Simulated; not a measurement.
Gas-phase electronic energies from the program, PBE0-D4/def2-TZVP geometries. CCSD(T)/CBS adds triple-zeta CCSD(T) − MP2 to the extrapolated MP2 energy (def2 sets, frozen cores). This one scheme is used for every species. DFT in def2-TZVPP. B3LYP here is the variant with VWN-RPA as its local correlation; programs differ in this. Each species was taken in one conformer, which may not be the lowest.

`[SiH3]O[SiH](Cl)Cl` + `C=CCN` → `C=CCN[SiH3]` + `O[SiH](Cl)Cl`  (ligand exchange at the Si–O bond)

```
         level  ΔE (kJ/mol)  difference from CCSD(T)/CBS
       BLYP-D4         49.0                         -4.0
      BHLYP-D4         58.5                          5.5
       ωB97X-V         51.0                         -2.0
       ωB97M-V         49.9                         -3.1
        B2PLYP         52.8                         -0.2
      PBE-QIDH         49.3                         -3.7
           PBE         41.4                        -11.6
          BLYP         49.6                         -3.4
         B3LYP         52.1                         -0.9
MP2/def2-QZVPP         51.9                         -1.1
   CCSD(T)/CBS         53.0                            0
```

Largest T1 diagnostic among the species: 0.011.

At CCSD(T), def2-SVP lies −3.9 kJ/mol from the extrapolated value and def2-TZVPP −0.2 kJ/mol. Leaving LDA and LC-ωPBE aside and taking each functional with its dispersion term where it has one, the values, not all of them listed here, spread over 18.3 kJ/mol, from revPBE-D4 to BHLYP-D4. LDA lies −6.2 kJ/mol from PBE without D4.

CCSD(T)/CBS has its own doubt, a few kJ/mol and more with outer-core shells, so smaller differences from it don't rank the levels.

Wall times of runs on species here (6 to 14 atoms): BLYP-D4/def2-TZVPP single point (4 runs), 1.5 to 4.2 s each on 2 to 4 threads; BHLYP-D4/def2-TZVPP single point (4 runs), 2.3 to 6 s each on 2 to 4 threads; wB97M-V/def2-TZVPP single point (4 runs), 7 to 16 s each on 2 to 4 threads; CCSD(T)/def2-QZVPP single point, 1.9 min on one NVIDIA H100 GPU, with 2 threads. The processor wasn't recorded. Some GPUs were shared, and the program was a development build.
